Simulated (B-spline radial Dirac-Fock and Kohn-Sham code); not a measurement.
# How the binding energies of Np⁷³⁺ add up

System: neptunium as Np⁷³⁺, [Ar] 3d2; nuclear rms radius 5.7436 fm (A = 237).

Input file task.json (cfg lists n, l and occupation; rrms is the nuclear radius in fm):

```json
{"items": [{
  "Z": 93,
  "q": 73,
  "cfg": [[1, 0, 2], [2, 0, 2], [2, 1, 6], [3, 0, 2], [3, 1, 6], [3, 2, 2]],
  "A": 237,
  "rrms": 5.7436,
  "do": ["binding"]
}]}
```

Run with: `python xray_run.py task.json out`

Method: relaxed Dirac-Fock hole states (ΔSCF) with Breit and QED corrections and a finite nucleus. Computed with a radial atomic solver. Correlation energy is missing from these numbers. Energies are counted from the vacuum level.

All terms are in eV, carry their sign (relaxation lowers the binding energy) and add up to the binding energy; ⟨r⟩ is the mean radius of the orbital in the initial state.

```
subshell  −ε (Koopmans)  relaxation    Breit      QED  binding energy  ⟨r⟩ (bohr)
       K       125638.4      -44.93  -499.89  -266.62        124826.9       0.013
      L1        28520.7      -11.51   -62.72   -45.25         28401.2       0.055
      L2        27743.8      -15.32  -100.93    -4.09         27623.5       0.045
      L3        23643.1      -11.38   -52.21    -6.28         23573.3       0.055
      M1        11041.0       -1.56   -14.98   -11.92         11012.5       0.138
      M2        10719.2       -2.02   -24.32    -1.61               ?       0.129
      M3         9647.8       -1.45   -12.47    -2.09          9631.8       0.144
    M4,5         9140.9       -1.96    -7.54     0.19          9131.6       0.128
```

Problem. Which binding energy belongs in the row of M2?

Solution. 10691.2 eV, the sum of the terms in that row (to rounding).

For the deepest level, K (1s), the Breit terms make up -0.400 % of the binding energy, QED -0.214 % and orbital relaxation -0.036 %.

Going to the tabulated ground configuration of the next ion removes an electron from M4,5 (3d), computed at 9131.6 eV. NIST lists 9270 ± 90 eV as the ionisation energy of this species (theoretical), +138.42 eV from the computed value. Where a p, d or f shell is open in either ion the computed value averages over both j values and all terms, while the table refers to the lowest levels; that difference holds spin-orbit splitting (largest in heavy or highly charged ions), term energies where several electrons share open shells, and correlation, and it can reach 10 % or more.
